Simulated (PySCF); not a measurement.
Members of one family of related compounds. Computed, not measured: PySCF, TDDFT B3LYP/def2-SVPD, vertical, gas phase, core orbitals frozen in the response. Geometries: PBE0-D3(BJ)/def2-SVP; one conformer of each isolated species. Triplets are in the Tamm–Dancoff approximation. 'Strongest' means the level of largest summed f among the lowest 15 singlets; it needn't be the same kind of state in each. Relativistic effects are left out although some hold elements past zinc.

Question: Rank by computed lowest singlet excitation energy, lowest first.
A. Ge(tBu)Cl3, `C[C](C)(C)[Ge]([Cl])([Cl])[Cl]`
B. GeCl3(pyrrolidide), `[Cl][Ge]([Cl])([Cl])[N]1CCCC1`
C. GeCl3(OSiMe3), `C[Si](C)(C)[O][Ge]([Cl])([Cl])[Cl]`
D. GeCl3(SiMe3), `C[Si](C)(C)[Ge]([Cl])([Cl])[Cl]`

Answer: B (4.03 eV), C (5.40 eV), D (5.70 eV), A (6.02 eV).

```json
{"SMILES": "[Cl][Ge]([Cl])([Cl])[N]1CCCC1", "S1 (eV)": "4.03", "gap (eV)": "4.98", "LUMO (eV)": "-1.76", "strongest (eV)": "6.58", "first f ≥ 0.01 (nm)": "201", "f (strongest)": "0.09", "S1 mainly": "H→L (99%)"}
{"SMILES": "C[Si](C)(C)[O][Ge]([Cl])([Cl])[Cl]", "S1 (eV)": "5.40", "gap (eV)": "6.22", "LUMO (eV)": "-2.14", "strongest (eV)": "7.68", "first f ≥ 0.01 (nm)": "221", "f (strongest)": "0.06", "S1 mainly": "H→L (95%)"}
{"SMILES": "C[Si](C)(C)[Ge]([Cl])([Cl])[Cl]", "S1 (eV)": "5.70", "gap (eV)": "6.45", "LUMO (eV)": "-1.49", "strongest (eV)": "5.70", "first f ≥ 0.01 (nm)": "217", "f (strongest)": "0.20", "S1 mainly": "H→L (97%)"}
{"SMILES": "C[C](C)(C)[Ge]([Cl])([Cl])[Cl]", "S1 (eV)": "6.02", "gap (eV)": "6.73", "LUMO (eV)": "-1.62", "strongest (eV)": "6.02", "first f ≥ 0.01 (nm)": "206", "f (strongest)": "0.18", "S1 mainly": "H→L (97%)"}
```

H and L stand for HOMO and LUMO.

- `[Cl][Ge]([Cl])([Cl])[N]1CCCC1`: Löwdin shares by element: HOMO nitrogen 53%, carbon 19% or more, hydrogen 5% or more (atoms not listed hold the other 23%); LUMO chlorine 66%, germanium 23%.
- `C[Si](C)(C)[O][Ge]([Cl])([Cl])[Cl]`: Löwdin shares by element: HOMO carbon 40% or more, oxygen 19%, silicon 16% (atoms not listed hold the other 24%); LUMO chlorine 66%, germanium 21%.
- `C[Si](C)(C)[Ge]([Cl])([Cl])[Cl]`: Löwdin shares by element: HOMO chlorine 48%, germanium 20% (atoms not listed hold the other 32%); LUMO chlorine 58%, germanium 23% (atoms not listed hold the other 19%).
- `C[C](C)(C)[Ge]([Cl])([Cl])[Cl]`: Löwdin shares by element: HOMO chlorine 24% or more, carbon 23% or more, germanium 14% (atoms not listed hold the other 39%); LUMO chlorine 62%, germanium 22% (atoms not listed hold the other 16%).

Run times: 4 timed runs behind this (TDDFT B3LYP/def2-SVPD; inputs of 17 to 18 atoms) needed 61 s to 3 min of wall time each, on 2 threads of various AMD EPYC and Intel Xeon processors. The hosts were shared with other jobs.
